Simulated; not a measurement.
Values are calculated unless marked as measured or tabulated.
All-electron atom: No87+ in [Ne] 3s2 3p3. Code: a radial shooting solver on a logarithmic mesh with Libxc functionals. Model: non-relativistic Kohn-Sham, PBE, spin-polarised, spherical densities, point nucleus; open shells are filled with parallel spins first (spin-orbit coupling, left out, can overturn this in heavy ions); relativity is left out, which matters for an element this heavy.

Normalised radial functions P(r) = r R(r), r in bohr:

```
   r/bohr * 3s down (the largest magnitude, 3.09, reaches the edge; | marks zero)
 0.001452                             |   *
 0.001802                             |    *
 0.002254                             |     *
 0.002797                             |      *
 0.003472                             |       *
 0.004309                             |        *
 0.005348                             |        *
 0.006637                             |         *
 0.008237                             |         *
  0.01022                             |        *
  0.01269                             |      *
  0.01575                             |   *
  0.01954                            *|
  0.02426                       *     |
  0.03035                 *           |
  0.03766             *               |
  0.04674             *               |
  0.05801                  *          |
    0.072                             *
  0.08936                             |           *
   0.1109                             |                      *
   0.1376                             |                          *
   0.1708                             |                      *
    0.212                             |             *
   0.2631                             |     *
   0.3266                             | *
   0.4053                             *
```

3s down: eigenvalue -12637.3 eV, 2 radial nodes at r = 0.0189, 0.0726 bohr, <r> = 0.142 bohr, 90 % of the charge inside 0.205 bohr.

Timing: the run behind this took 0.08 s on one thread (processor not recorded).
